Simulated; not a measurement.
## What each rung costs, and what it gives

Saddle point of C3H10Si, closed shell (C₃H₁₀Si (CCC[SiH3]) → C₃H₆ (C=CC) + SiH₄; bonds formed: Si1–H5; bonds broken: Si1–C2, C3–H5), PBE0-D4/def2-TZVP structure:

```xyz
14
angstrom
Si 0.9068 0.9770 0.9578
C -0.0041 -0.9393 0.8170
C -0.7949 -0.2501 -0.1179
C -0.5731 -0.4355 -1.5785
H -0.2263 1.3501 -0.0900
H -0.1177 1.2088 2.0357
H 1.7106 0.4877 -0.2274
H 2.0292 1.7632 1.6096
H -0.4147 -1.1679 1.7915
H 0.7367 -1.6361 0.4417
H -1.7531 0.1389 0.2123
H 0.4972 -0.3371 -1.7962
H -1.1269 0.2858 -2.1796
H -0.8697 -1.4456 -1.8760
```

Barriers are electronic and count from the start structure reached by relaxing down the imaginary mode.

Computed with an electronic-structure code (basis: as named in each row); correlated methods freeze the cores. B3LYP uses VWN-RPA correlation. Extrapolation: Hartree–Fock as exp(−7.88 √X), correlation as X^−2.97.

Times are rough, for one single point on 4 threads of a shared host (Intel Xeon Platinum 8259CL).

The estimate by CCSD(T) at an estimated basis limit (MP2 extrapolated from triple and quadruple zeta, plus CCSD(T) − MP2 in triple zeta) is 3.415 eV.

```tsv
method	basis	time (s)	barrier (eV)	method less estimate
HF	STO-3G	under 1	6.908	3.493
PBE-D4	STO-3G	under 1	4.837	1.422
SPW92	def2-SVP	under 1	2.946	-0.468
B3LYP-D4	6-31G	under 1	3.690	0.275
PBE-D4	def2-SVP	1	3.087	-0.328
PBE0-D4	def2-SVP	1	3.363	-0.052
SPW92	def2-TZVPP	2	2.836	-0.579
PBE-D4	def2-TZVPP	2	2.975	-0.440
BLYP-D4	def2-TZVPP	3	3.109	-0.306
PBE0-D4	def2-TZVPP	3	3.246	-0.169
B3LYP-D4	def2-TZVPP	3	3.324	-0.091
CAM-B3LYP-D4	def2-TZVPP	4	3.487	0.072
wB97M-V	def2-SVP	4	3.483	0.069
r2SCAN-D4	def2-TZVPP	4	3.145	-0.270
CCSD(T)	def2-SVP	4	3.620	0.205
BHLYP-D4	def2-TZVPP	5	3.634	0.219
r2SCAN0-D4	def2-TZVPP	6	3.335	-0.080
RPA on PBE	def2-TZVPP	6	3.390	-0.025
B2PLYP	def2-TZVPP	6	3.407	-0.008
PBE-QIDH	def2-TZVPP	6	3.442	0.028
wB97X-V	def2-TZVPP	8	3.490	0.075
B97M-V	def2-TZVPP	8	3.160	-0.254
wB97M-V	def2-TZVPP	8	3.359	-0.055
MP2	def2-QZVPP	30	3.445	0.031
CCSD(T)	def2-TZVPP	100	3.425	0.010
```

All methods are single points on the PBE0-D4 structures.

T1 diagnostic: at most 0.018.
